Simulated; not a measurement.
The calcium ion Ca2+, configuration [Ne] 3s2 3p5 3d1 (not the ground configuration).

All-electron calculation, scalar-relativistic Kohn-Sham, exchange-only LDA, spin-unpolarised, spherical densities, point nucleus. Program: a radial shooting solver on a logarithmic mesh with Libxc functionals.

Energy parts (eV):
total: -18381.565
kinetic: 18524.420
electron-nucleus: -43462.033
Hartree: 7434.107
exchange: -878.060

Orbitals (lengths in bohr, moments of r in powers of bohr):
orbital  occ.  eigenvalue (eV)   <1/r>
1s          2        -3956.111   19.70
2s          2        -429.9971   4.036
2p          6        -351.6283   3.948
3s          2         -62.4475   1.223
3p          5         -43.4120   1.098
3d          1         -16.2023  0.7730
4s          0         -14.4408  0.4114
4p          0         -10.6418  0.3471

The highest occupied level is 3d at -16.202 eV. Summed over all electrons, <r^2> = 16.99 bohr^2, which gives a Langevin (diamagnetic) susceptibility term of -13.5 x 10^-6 cm^3/mol. The density falls to 0.001 e/bohr^3 at r = 3.23 bohr.

Cost: the calculation behind this took 0.1 s of wall time on one thread of Arm Neoverse N1. The host was shared, so the time is rough.
